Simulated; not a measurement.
Single points on C2H9AlSi⁺, that is AlMe2(SiH3) with one electron fewer.

```yaml
crystal:
  periodic: [false, false, false]
  atoms:
    - {symbol: Al, position_ang: [0.087048, 0.176478, -0.007422]}
    - {symbol: C, position_ang: [2.047003, 0.170875, -0.024910]}
    - {symbol: H, position_ang: [2.481025, 1.167792, -0.204874]}
    - {symbol: H, position_ang: [2.445154, -0.520690, -0.786849]}
    - {symbol: H, position_ang: [2.436142, -0.189056, 0.944712]}
    - {symbol: C, position_ang: [-0.902279, 1.868222, -0.000224]}
    - {symbol: H, position_ang: [-0.691825, 2.434790, -0.925044]}
    - {symbol: H, position_ang: [-0.566584, 2.509624, 0.833823]}
    - {symbol: H, position_ang: [-1.994236, 1.753299, 0.079483]}
    - {symbol: Si, position_ang: [-1.117158, -1.975479, 0.018322]}
    - {symbol: H, position_ang: [-1.951749, -2.133887, 1.257749]}
    - {symbol: H, position_ang: [-0.206714, -3.166964, -0.044059]}
    - {symbol: H, position_ang: [-2.065816, -2.095014, -1.140706]}
basis:
  gaussian: {orbitals: def2-TZVP, initial_orbitals: start.molden}
total_charge: 1
magnetization: {spin_polarized: true, initial_magnetization: 1}
hamiltonian: {xc: pbe0, dispersion: d4}
scf: {omitted_lower_state_checks: [starts]}
output: {orbitals: {seedname: orbitals}}
```

The file start.molden holds the orbitals of an earlier run on this structure, at another level or in another basis.

```sh
$ dft run in.yaml --threads 4 --pin off --events-out ev --progress --plain --max-ram 3916MiB
```

Output, abridged:

```
Functional definition: PBE0
1303 factors; their error is unknown
mean field evaluation 1: about -16676.4250 eV, gradient 7.2e1 eV
mean field evaluation 2: about -16678.4325 eV, gradient 2.2e0 eV
mean field evaluation 4: about -16678.4966 eV, gradient 2.1e-1 eV
mean field evaluation 8: about -16678.4967 eV, gradient 1.9e-5 eV
mean field -16678.49674938 eV, -612.9234504485 hartree, gradient 1.9e-5 eV, S^2 0.755640; 0 other end points of the search recorded, 0 dependent functions left out
reference -16678.49678848 eV, -612.9234518856 hartree; 24, 23 occupied and 166, 167 virtual orbitals, 1303 factors
Total energy: -16678.66521506 eV, -612.9296414480 hartree
Checks for a lower state left out: starts
```

Hardware: 4 threads of Arm Neoverse V1 on a shared host. Wall time 4.4 s, peak host memory 0.55 GiB.

The first input with `hamiltonian: {xc: pbe, dispersion: d4}` (abridged; 2.7 s):

```
Functional definition: PBE
mean field -16676.74065070 eV, -612.8589150125 hartree, gradient 2.1e-5 eV, S^2 0.752596
Total energy: -16676.93615870 eV, -612.8660997989 hartree
Checks for a lower state left out: starts
```

As the first input, with `hamiltonian: {xc: r2scan, dispersion: d4}` (abridged; 6 s):

```
Functional definition: r2SCAN
mean field -16684.93327510 eV, -613.1599884059 hartree, gradient 2.7e-5 eV, S^2 0.756815
Total energy: -16684.98370815 eV, -613.1618417863 hartree
Checks for a lower state left out: starts
```

Geometry: PBE0-D4/def2-SVP, that of the neutral singlet.
